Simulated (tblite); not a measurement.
A geometry optimisation, step by step.

C5H11OPSi2.
Atom-mapped SMILES: `[CH:1]#[C:2][C@@H:3]([CH3:4])[Si@H:5]([CH:6]=[O:7])[SiH2:8][PH2:9]` (hydrogens: H10 on C1; H11 on C3; H12, H13, H14 on C4; H15 on Si5; H16 on C6; H17, H18 on Si8; H19, H20 on P9)

Computed with GFN2-xTB (tblite), gas phase: L-BFGS steps from a force-field or distance-geometry start until the largest atomic force falls under 0.01 eV/Å. 5 of its 264 geometries are shown.

Step 0: E = -712.4361 eV, largest atomic force 2.313 eV/Å
```
atom  x, y, z in Å  |  force x, y, z in eV/Å
C1     -2.924   -1.239    1.571    0.647   0.367  -0.777
C2     -2.209   -0.834    0.677   -0.275  -0.675   0.755
C3     -1.313   -0.365   -0.403   -2.050  -0.985  -0.422
C4     -2.140    0.632   -1.219   -1.697  -0.516   0.542
Si5     0.204    0.349    0.345    1.072  -0.476   1.359
C6      0.552    2.087   -0.150   -0.352   2.092   0.721
O7      0.389    2.991    0.656    0.235  -0.487  -0.548
Si8     1.928   -0.978   -0.239    0.590  -0.993   0.122
P9      3.857   -0.212    0.493    1.077   1.177   0.148
H10    -3.559   -1.586    2.360    0.442   0.295  -0.628
H11    -1.076   -1.226   -1.070   -0.173   0.285   0.475
H12    -1.768    0.778   -2.224    0.177   0.328   0.086
H13    -2.313    1.557   -0.641    0.362  -0.278  -0.597
H14    -3.155    0.150   -1.293    0.678   0.589  -0.326
H15     0.085    0.334    1.793   -0.195   0.198   0.351
H16     0.917    2.352   -1.142    0.203   0.020  -0.523
H17     1.717   -2.302    0.353   -0.125  -0.218  -0.216
H18     1.963   -1.088   -1.697    0.255  -0.140  -0.091
H19     4.897   -1.002   -0.113   -0.884   0.018   0.978
H20     3.943   -0.386    1.938    0.013  -0.601  -1.409
```

Step 66: E = -713.4082 eV, largest atomic force 0.030 eV/Å
```
atom  x, y, z in Å  |  force x, y, z in eV/Å
C1     -2.990   -1.301    1.557    0.006  -0.008   0.011
C2     -2.244   -0.916    0.704   -0.022   0.020   0.002
C3     -1.385   -0.387   -0.331   -0.005  -0.011   0.016
C4     -2.149    0.661   -1.149    0.013  -0.016   0.004
Si5     0.235    0.307    0.481   -0.002   0.024  -0.009
C6      0.502    2.097   -0.183    0.004  -0.010   0.000
O7      0.616    3.059    0.530    0.010  -0.010   0.006
Si8     2.024   -1.007   -0.236    0.021   0.005   0.009
P9      3.970   -0.056    0.337   -0.004  -0.009  -0.008
H10    -3.639   -1.654    2.302    0.008  -0.013  -0.007
H11    -1.117   -1.219   -0.992   -0.012   0.007  -0.011
H12    -1.542    1.008   -1.983   -0.014   0.012   0.010
H13    -2.412    1.512   -0.525    0.001  -0.004  -0.030
H14    -3.067    0.232   -1.548    0.004   0.008   0.009
H15     0.020    0.459    1.926   -0.008   0.003  -0.007
H16     0.592    2.230   -1.286   -0.002  -0.002   0.006
H17     1.934   -2.391    0.255   -0.009  -0.001  -0.005
H18     2.092   -1.126   -1.702    0.003  -0.009  -0.004
H19     4.724   -1.198    0.149    0.005   0.005   0.013
H20     3.829   -0.300    1.690    0.002   0.007  -0.006
```

Step 132: E = -713.4298 eV, largest atomic force 0.045 eV/Å
```
atom  x, y, z in Å  |  force x, y, z in eV/Å
C1     -2.824   -1.527    1.456    0.010  -0.005  -0.001
C2     -2.197   -1.008    0.579    0.025  -0.019   0.009
C3     -1.426   -0.340   -0.445   -0.017   0.026  -0.015
C4     -2.247    0.793   -1.069   -0.014   0.010   0.000
Si5     0.233    0.248    0.356   -0.038   0.020  -0.007
C6      0.715    2.017   -0.230    0.016   0.036   0.019
O7      1.493    2.674    0.417    0.014  -0.038  -0.020
Si8     1.992   -1.177   -0.208   -0.011   0.013  -0.003
P9      3.924   -0.108    0.166    0.036  -0.015  -0.023
H10    -3.376   -1.996    2.216   -0.033  -0.008  -0.008
H11    -1.207   -1.079   -1.225   -0.001   0.007   0.008
H12    -1.710    1.237   -1.905   -0.018  -0.007   0.024
H13    -2.453    1.567   -0.333    0.000   0.001  -0.013
H14    -3.200    0.413   -1.437    0.022   0.003   0.005
H15     0.005    0.460    1.795   -0.009  -0.032   0.013
H16     0.320    2.440   -1.177    0.005  -0.030  -0.018
H17     1.909   -2.468    0.490    0.005   0.023   0.027
H18     2.007   -1.527   -1.640    0.019   0.021   0.016
H19     4.513   -1.142    0.869    0.012   0.007   0.003
H20     3.523    0.533    1.322   -0.021  -0.012  -0.016
```

Step 197: E = -713.5046 eV, largest atomic force 0.104 eV/Å
```
atom  x, y, z in Å  |  force x, y, z in eV/Å
C1     -2.719   -1.970    0.964    0.041   0.048  -0.057
C2     -2.108   -1.186    0.295   -0.070  -0.064   0.042
C3     -1.415   -0.186   -0.486   -0.022  -0.005   0.021
C4     -2.328    1.028   -0.701    0.013  -0.009   0.014
Si5     0.239    0.256    0.402   -0.048   0.045   0.029
C6      0.919    1.853   -0.431   -0.024  -0.037   0.007
O7      1.882    2.431    0.013    0.032  -0.006   0.006
Si8     1.918   -1.349    0.136    0.031  -0.011  -0.045
P9      3.982   -0.478    0.115   -0.020   0.044   0.061
H10    -3.259   -2.670    1.529    0.033   0.013  -0.010
H11    -1.198   -0.625   -1.468    0.020  -0.022   0.032
H12    -1.861    1.735   -1.383   -0.021   0.023  -0.008
H13    -2.529    1.536    0.239   -0.005  -0.025   0.010
H14    -3.278    0.713   -1.128    0.001   0.012  -0.002
H15    -0.069    0.668    1.785    0.009  -0.011  -0.051
H16     0.470    2.218   -1.378    0.005   0.034  -0.032
H17     1.900   -2.385    1.175   -0.034   0.007   0.000
H18     1.791   -2.044   -1.155   -0.016  -0.002   0.004
H19     4.064   -0.375    1.494    0.015   0.027  -0.039
H20     3.592    0.841   -0.024    0.059  -0.060   0.017
```

Step 263: E = -713.5406 eV, largest atomic force 0.009 eV/Å
```
atom  x, y, z in Å  |  force x, y, z in eV/Å
C1     -2.461   -2.213    0.598    0.003   0.000  -0.002
C2     -1.986   -1.246    0.075   -0.004  -0.002   0.004
C3     -1.433   -0.051   -0.519    0.000   0.006  -0.001
C4     -2.442    1.098   -0.419   -0.002   0.005   0.005
Si5     0.245    0.362    0.336   -0.002  -0.001   0.003
C6      1.036    1.816   -0.655    0.000   0.000  -0.003
O7      2.177    2.151   -0.452    0.007   0.005  -0.001
Si8     1.813   -1.366    0.352   -0.003   0.003  -0.003
P9      3.944   -0.698    0.478    0.001   0.000   0.000
H10    -2.883   -3.066    1.038    0.001  -0.002  -0.003
H11    -1.252   -0.265   -1.580   -0.001  -0.008  -0.005
H12    -2.036    2.006   -0.861   -0.003  -0.001  -0.003
H13    -2.685    1.299    0.621    0.000   0.002   0.002
H14    -3.364    0.843   -0.939    0.004  -0.003   0.000
H15    -0.063    0.966    1.646    0.001   0.002  -0.001
H16     0.463    2.339   -1.452   -0.001  -0.005   0.003
H17     1.604   -2.259    1.498   -0.001  -0.004   0.001
H18     1.731   -2.191   -0.864   -0.002   0.000   0.002
H19     3.744    0.163    1.542    0.001  -0.001   0.001
H20     3.842    0.321   -0.445   -0.002   0.001   0.001
```

Question: Summarise the path.

Answer: The energy falls by 106.57 kJ/mol from step 0 to step 263; nine tenths of that is first reached at step 134. It rises by more than 0.2 meV at steps 127, 130, 133 and 136. The largest force goes from 2.313 to 0.009 eV/Å. Among the bonds C3–Si5 changes most, from 1.836 to 1.928 Å; the atoms move by 1.357 Å rms after alignment.

Question: Follow the three bonds and two angles with the largest change from start to end.

Answer: 
```json
{"step": "0", "E above end (kJ/mol)": "106.57", "largest force (eV/Å)": "2.313", "C3–Si5 (Å)": "1.836", "Si5–C6 (Å)": "1.840", "Si5–Si8 (Å)": "2.253", "H19–P9–H20 (°)": "108.0", "Si8–P9–H20 (°)": "109.9"}
{"step": "11", "E above end (kJ/mol)": "19.67", "largest force (eV/Å)": "0.171", "C3–Si5 (Å)": "1.946", "Si5–C6 (Å)": "1.922", "Si5–Si8 (Å)": "2.307", "H19–P9–H20 (°)": "90.7", "Si8–P9–H20 (°)": "96.2"}
{"step": "23", "E above end (kJ/mol)": "15.66", "largest force (eV/Å)": "0.103", "C3–Si5 (Å)": "1.941", "Si5–C6 (Å)": "1.936", "Si5–Si8 (Å)": "2.339", "H19–P9–H20 (°)": "92.5", "Si8–P9–H20 (°)": "95.0"}
{"step": "34", "E above end (kJ/mol)": "13.94", "largest force (eV/Å)": "0.128", "C3–Si5 (Å)": "1.943", "Si5–C6 (Å)": "1.931", "Si5–Si8 (Å)": "2.334", "H19–P9–H20 (°)": "92.6", "Si8–P9–H20 (°)": "94.3"}
{"step": "46", "E above end (kJ/mol)": "13.17", "largest force (eV/Å)": "0.055", "C3–Si5 (Å)": "1.943", "Si5–C6 (Å)": "1.926", "Si5–Si8 (Å)": "2.335", "H19–P9–H20 (°)": "92.2", "Si8–P9–H20 (°)": "95.4"}
{"step": "57", "E above end (kJ/mol)": "12.95", "largest force (eV/Å)": "0.033", "C3–Si5 (Å)": "1.939", "Si5–C6 (Å)": "1.926", "Si5–Si8 (Å)": "2.333", "H19–P9–H20 (°)": "92.4", "Si8–P9–H20 (°)": "95.1"}
{"step": "69", "E above end (kJ/mol)": "12.72", "largest force (eV/Å)": "0.041", "C3–Si5 (Å)": "1.940", "Si5–C6 (Å)": "1.926", "Si5–Si8 (Å)": "2.335", "H19–P9–H20 (°)": "92.4", "Si8–P9–H20 (°)": "94.9"}
{"step": "80", "E above end (kJ/mol)": "12.48", "largest force (eV/Å)": "0.034", "C3–Si5 (Å)": "1.940", "Si5–C6 (Å)": "1.924", "Si5–Si8 (Å)": "2.339", "H19–P9–H20 (°)": "92.3", "Si8–P9–H20 (°)": "95.2"}
{"step": "91", "E above end (kJ/mol)": "12.24", "largest force (eV/Å)": "0.032", "C3–Si5 (Å)": "1.939", "Si5–C6 (Å)": "1.924", "Si5–Si8 (Å)": "2.338", "H19–P9–H20 (°)": "92.6", "Si8–P9–H20 (°)": "95.7"}
{"step": "103", "E above end (kJ/mol)": "11.89", "largest force (eV/Å)": "0.056", "C3–Si5 (Å)": "1.938", "Si5–C6 (Å)": "1.922", "Si5–Si8 (Å)": "2.337", "H19–P9–H20 (°)": "92.5", "Si8–P9–H20 (°)": "95.5"}
{"step": "114", "E above end (kJ/mol)": "11.67", "largest force (eV/Å)": "0.036", "C3–Si5 (Å)": "1.935", "Si5–C6 (Å)": "1.923", "Si5–Si8 (Å)": "2.336", "H19–P9–H20 (°)": "92.5", "Si8–P9–H20 (°)": "94.9"}
{"step": "126", "E above end (kJ/mol)": "11.09", "largest force (eV/Å)": "0.105", "C3–Si5 (Å)": "1.933", "Si5–C6 (Å)": "1.924", "Si5–Si8 (Å)": "2.334", "H19–P9–H20 (°)": "92.7", "Si8–P9–H20 (°)": "96.2"}
{"step": "137", "E above end (kJ/mol)": "10.23", "largest force (eV/Å)": "0.072", "C3–Si5 (Å)": "1.933", "Si5–C6 (Å)": "1.925", "Si5–Si8 (Å)": "2.335", "H19–P9–H20 (°)": "92.4", "Si8–P9–H20 (°)": "96.0"}
{"step": "149", "E above end (kJ/mol)": "9.10", "largest force (eV/Å)": "0.104", "C3–Si5 (Å)": "1.930", "Si5–C6 (Å)": "1.925", "Si5–Si8 (Å)": "2.335", "H19–P9–H20 (°)": "92.3", "Si8–P9–H20 (°)": "95.9"}
{"step": "160", "E above end (kJ/mol)": "8.02", "largest force (eV/Å)": "0.073", "C3–Si5 (Å)": "1.933", "Si5–C6 (Å)": "1.926", "Si5–Si8 (Å)": "2.342", "H19–P9–H20 (°)": "91.9", "Si8–P9–H20 (°)": "97.2"}
{"step": "172", "E above end (kJ/mol)": "6.91", "largest force (eV/Å)": "0.122", "C3–Si5 (Å)": "1.937", "Si5–C6 (Å)": "1.921", "Si5–Si8 (Å)": "2.343", "H19–P9–H20 (°)": "92.6", "Si8–P9–H20 (°)": "97.0"}
{"step": "183", "E above end (kJ/mol)": "4.76", "largest force (eV/Å)": "0.093", "C3–Si5 (Å)": "1.927", "Si5–C6 (Å)": "1.920", "Si5–Si8 (Å)": "2.336", "H19–P9–H20 (°)": "92.7", "Si8–P9–H20 (°)": "97.7"}
{"step": "194", "E above end (kJ/mol)": "3.76", "largest force (eV/Å)": "0.084", "C3–Si5 (Å)": "1.926", "Si5–C6 (Å)": "1.925", "Si5–Si8 (Å)": "2.345", "H19–P9–H20 (°)": "92.6", "Si8–P9–H20 (°)": "96.8"}
{"step": "206", "E above end (kJ/mol)": "2.38", "largest force (eV/Å)": "0.065", "C3–Si5 (Å)": "1.929", "Si5–C6 (Å)": "1.922", "Si5–Si8 (Å)": "2.345", "H19–P9–H20 (°)": "92.6", "Si8–P9–H20 (°)": "97.3"}
{"step": "217", "E above end (kJ/mol)": "1.15", "largest force (eV/Å)": "0.051", "C3–Si5 (Å)": "1.928", "Si5–C6 (Å)": "1.926", "Si5–Si8 (Å)": "2.342", "H19–P9–H20 (°)": "92.5", "Si8–P9–H20 (°)": "96.7"}
{"step": "229", "E above end (kJ/mol)": "0.49", "largest force (eV/Å)": "0.045", "C3–Si5 (Å)": "1.927", "Si5–C6 (Å)": "1.927", "Si5–Si8 (Å)": "2.334", "H19–P9–H20 (°)": "92.4", "Si8–P9–H20 (°)": "96.3"}
{"step": "240", "E above end (kJ/mol)": "0.25", "largest force (eV/Å)": "0.062", "C3–Si5 (Å)": "1.928", "Si5–C6 (Å)": "1.927", "Si5–Si8 (Å)": "2.335", "H19–P9–H20 (°)": "92.4", "Si8–P9–H20 (°)": "96.6"}
{"step": "252", "E above end (kJ/mol)": "0.06", "largest force (eV/Å)": "0.027", "C3–Si5 (Å)": "1.928", "Si5–C6 (Å)": "1.928", "Si5–Si8 (Å)": "2.333", "H19–P9–H20 (°)": "92.5", "Si8–P9–H20 (°)": "96.3"}
{"step": "263", "E above end (kJ/mol)": "0.00", "largest force (eV/Å)": "0.009", "C3–Si5 (Å)": "1.928", "Si5–C6 (Å)": "1.928", "Si5–Si8 (Å)": "2.334", "H19–P9–H20 (°)": "92.6", "Si8–P9–H20 (°)": "96.5"}
```

What follows is the cost of the whole relaxation. Hardware: Arm Neoverse N1, one thread, shared host with 64 logical CPUs at a one-minute load of 63. Cost: 5.3 s wall.
